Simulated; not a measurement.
`CC1(C)BN1` + `C/C=C/I` → `C/C=C(\C)I` + `CC1BN1`  (formal exchange of groups at a C–C bond)

Calculated with an electronic-structure code (gas phase, PBE0-D4/def2-TZVP geometries, no zero-point term in ΔE). CCSD(T)/CBS is the MP2 limit (def2-TZVPP, def2-QZVPP) plus CCSD(T) − MP2 in def2-TZVPP, frozen cores. Double bonds are as drawn, so ΔE can hold a change between cis and trans. Functionals use def2-TZVPP. Elements past krypton have def2 core potentials. For I outer-core shells are correlated without core-valence functions, which leaves a few kJ/mol of doubt a bond.

```json
{"species": "`CC1(C)BN1`", "r2SCAN-D4 energy (Eh)": "-198.66416"}
{"species": "`C/C=C/I`", "r2SCAN-D4 energy (Eh)": "-415.09896"}
{"species": "`C/C=C(\\C)I`", "r2SCAN-D4 energy (Eh)": "-454.40702"}
{"species": "`CC1BN1`", "r2SCAN-D4 energy (Eh)": "-159.35672"}
```

Problem. Work out ΔE.

Solution. ΔE = (-454.40702) + (-159.35672) − (-198.66416) − (-415.09896) = -0.00062 Eh = -0.4 kcal/mol. CCSD(T)/CBS gives -0.3 kcal/mol.

Largest T1 diagnostic among the species: 0.013.

In def2-TZVPP, CCSD(T) changes the Hartree–Fock value by −1.0 kcal/mol (the triples alone add −0.2 kcal/mol) and MP2 changes it by −1.7 kcal/mol.

Wall-clock times of runs on species here (9 to 13 atoms): PBE0-D4/def2-TZVPP single point (4 runs), 2.1 to 4.2 s each; PBE0-D4/def2-TZVP vibrational analysis (3 runs), 93 s to 3.1 min each. They ran on 2 to 4 threads of various AMD EPYC, Arm Neoverse and Intel Xeon processors. The hosts were shared with other jobs. The program was a development build.
